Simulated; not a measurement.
Species: the palladium ion Pd3.75+. Configuration: [Kr] 4d(up 3.75, down 2.5) (fractional occupations, a model configuration).

All-electron calculation, scalar-relativistic Kohn-Sham, PBE, spin-polarised, spherical densities, point nucleus. Program: a radial shooting solver on a logarithmic mesh with Libxc functionals.

Energy parts (eV):
total: -137206.207
kinetic: 142326.351
electron-nucleus: -329275.637
Hartree: 53609.792
exchange-correlation: -3866.713

Orbitals (lengths in bohr, moments of r in powers of bohr):
\begin{tabular}{lrrrr}
orbital & occ. & eigenvalue (eV) & <1/r> & <r^4> \\ \hline
1s up & 1 & -24221.41 & 48.24 & 4.883e-06 \\
1s down & 1 & -24221.41 & 48.24 & 4.882e-06 \\
2s up & 1 & -3583.911 & 10.94 & 0.0008749 \\
2s down & 1 & -3583.658 & 10.94 & 0.0008748 \\
2p up & 3 & -3218.791 & 10.58 & 0.0006270 \\
2p down & 3 & -3218.600 & 10.58 & 0.0006270 \\
3s up & 1 & -691.2279 & 3.828 & 0.04156 \\
3s down & 1 & -691.1031 & 3.828 & 0.04154 \\
3p up & 3 & -571.2426 & 3.646 & 0.04470 \\
3p down & 3 & -571.0991 & 3.646 & 0.04466 \\
3d up & 5 & -380.7945 & 3.420 & 0.04377 \\
3d down & 5 & -380.5674 & 3.420 & 0.04370 \\
4s up & 1 & -139.2242 & 1.472 & 1.446 \\
4s down & 1 & -138.1769 & 1.474 & 1.443 \\
4p up & 3 & -104.3772 & 1.331 & 2.130 \\
4p down & 3 & -103.2910 & 1.333 & 2.132 \\
4d up & 3.75 & -53.7530 & 1.046 & 5.960 \\
4d down & 2.5 & -52.6833 & 1.044 & 6.092 \\
\end{tabular}

The highest occupied level is 4d down at -52.683 eV. Spin moment in Bohr magnetons: 1.25. The density falls to 0.001 e/bohr^3 at r = 2.98 bohr.

Time and hardware: the calculation behind this took 0.16 s on one thread (processor not recorded).
